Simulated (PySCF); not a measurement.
## A small calculation by hand: oscillator strength and radiative lifetime

Al(H)3(HOMe) (CH7AlO), SMILES CO.[AlH3] (of its parts, which are bonded in the computed structure), neutral, multiplicity 1.

The structure is a stationary point at B3LYP-D3(BJ)/def2-SVP.

TDA-M06-2X/def2-SVPD run with PySCF puts the first singlet state with f over 0.02 at 7.14 eV (vertical), with the transition dipole (0.257, -0.308, -0.267) in atomic units.

Q: Find the oscillator strength, the wavelength and the radiative lifetime that this transition would have in vacuum if emission retraced absorption.

A: 
|μ|² = 0.2322 au, so |μ| = 1.22 D. ΔE = 7.14/27.211 = 0.2624 hartree. f = (2/3) ΔE |μ|² = 0.041 (the program prints 0.041).
λ = 1239.84/7.14 = 174 nm; ν = 57588 cm⁻¹.
Einstein's coefficient A = 0.6670 ν² f s⁻¹ (ν in cm⁻¹) = 9.0e7 s⁻¹, so τ = 1/A = 11 ns. This state is S3; the lower singlets have f = 0.007, 0.020. The figure is the radiative limit of this one transition; relaxation, internal conversion, crossing to triplets and a medium change what is measured.
